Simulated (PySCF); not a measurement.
Basis and Hamiltonian dependence of the excitation energy of At

At [Xe] 4f14 5d10 6s2 6p5 (2P) → At [Xe] 4f14 5d10 6s1 6p6 (2S). Calculated with PySCF 2.14 from differences of total energies of unrestricted determinants, without spin-orbit coupling. Values in eV.

```json
{"basis": "aug-cc-pwCVDZ-PP with ECP60MDF", "Hamiltonian": "ECP", "functions": "48", "UHF": "14.667", "LDA": "12.713", "PBE0": "13.192", "MP2 (valence)": "12.989", "CCSD(T) (valence)": "n/a", "CCSD(T) (valence and next inner shell)": "5.648"}
{"basis": "aug-cc-pVTZ-PP with ECP60MDF", "Hamiltonian": "ECP", "functions": "55", "UHF": "14.723", "LDA": "12.737", "PBE0": "13.224", "MP2 (valence)": "13.042", "CCSD(T) (valence)": "4.912", "CCSD(T) (valence and next inner shell)": "n/a"}
{"basis": "aug-cc-pVTZ-PP with one added diffuse shell each of d, f type with ECP60MDF", "Hamiltonian": "ECP", "functions": "67", "UHF": "14.723", "LDA": "12.738", "PBE0": "13.224", "MP2 (valence)": "13.043", "CCSD(T) (valence)": "8.346", "CCSD(T) (valence and next inner shell)": "n/a"}
{"basis": "x2c-TZVPPall", "Hamiltonian": "spin-free X2C", "functions": "83", "UHF": "14.698", "LDA": "12.662", "PBE0": "13.167", "MP2 (valence)": "13.085", "CCSD(T) (valence)": "10.407", "CCSD(T) (valence and next inner shell)": "10.636"}
{"basis": "aug-cc-pVTZ-DK3", "Hamiltonian": "spin-free X2C", "functions": "84", "UHF": "14.691", "LDA": "12.654", "PBE0": "13.165", "MP2 (valence)": "13.045", "CCSD(T) (valence)": "4.964", "CCSD(T) (valence and next inner shell)": "n/a"}
{"basis": "def2-QZVPPD with the def2 core potential (60 electrons)", "Hamiltonian": "ECP", "functions": "91", "UHF": "14.733", "LDA": "12.747", "PBE0": "13.237", "MP2 (valence)": "13.039", "CCSD(T) (valence)": "3.173", "CCSD(T) (valence and next inner shell)": "n/a"}
{"basis": "aug-cc-pVQZ-PP with ECP60MDF", "Hamiltonian": "ECP", "functions": "92", "UHF": "14.731", "LDA": "12.745", "PBE0": "13.235", "MP2 (valence)": "13.029", "CCSD(T) (valence)": "3.544", "CCSD(T) (valence and next inner shell)": "n/a"}
{"basis": "ANO-RCC-VTZP", "Hamiltonian": "spin-free X2C", "functions": "93", "UHF": "14.708", "LDA": "12.676", "PBE0": "13.183", "MP2 (valence)": "13.085", "CCSD(T) (valence)": "10.867", "CCSD(T) (valence and next inner shell)": "11.180"}
{"basis": "aug-cc-pwCVTZ-PP with ECP60MDF", "Hamiltonian": "ECP", "functions": "96", "UHF": "14.737", "LDA": "12.751", "PBE0": "13.242", "MP2 (valence)": "13.084", "CCSD(T) (valence)": "4.644", "CCSD(T) (valence and next inner shell)": "n/a"}
{"basis": "x2c-TZVPPall with one added diffuse shell each of s, p, d, f type", "Hamiltonian": "spin-free X2C", "functions": "99", "UHF": "14.701", "LDA": "12.672", "PBE0": "13.177", "MP2 (valence)": "13.072", "CCSD(T) (valence)": "1.424", "CCSD(T) (valence and next inner shell)": "5.144"}
{"basis": "aug-cc-pVQZ-PP with one added diffuse shell each of s, p, d, f, g type with ECP60MDF", "Hamiltonian": "ECP", "functions": "117", "UHF": "14.731", "LDA": "12.745", "PBE0": "13.235", "MP2 (valence)": "13.030", "CCSD(T) (valence)": "n/a", "CCSD(T) (valence and next inner shell)": "n/a"}
{"basis": "aug-cc-pVQZ-DK3", "Hamiltonian": "spin-free X2C", "functions": "118", "UHF": "14.696", "LDA": "n/a", "PBE0": "n/a", "MP2 (valence)": "13.022", "CCSD(T) (valence)": "4.193", "CCSD(T) (valence and next inner shell)": "n/a"}
{"basis": "aug-cc-pwCVTZ-DK3", "Hamiltonian": "spin-free X2C", "functions": "125", "UHF": "14.706", "LDA": "12.676", "PBE0": "13.186", "MP2 (valence)": "13.083", "CCSD(T) (valence)": "4.747", "CCSD(T) (valence and next inner shell)": "n/a"}
{"basis": "aug-cc-pwCVTZ-DK3 with one added diffuse shell each of s, d, f type", "Hamiltonian": "spin-free X2C", "functions": "138", "UHF": "14.707", "LDA": "12.676", "PBE0": "13.186", "MP2 (valence)": "13.083", "CCSD(T) (valence)": "n/a", "CCSD(T) (valence and next inner shell)": "n/a"}
```

Frozen in the all-electron rows: valence: [Xe] 4f14 5d10; valence and next inner shell: [Kr] 4d10 4f14; with a core potential, the same shells as far as they lie outside it.

The upper state lies above the first ionisation limit, where it may autoionise and the basis confines it.
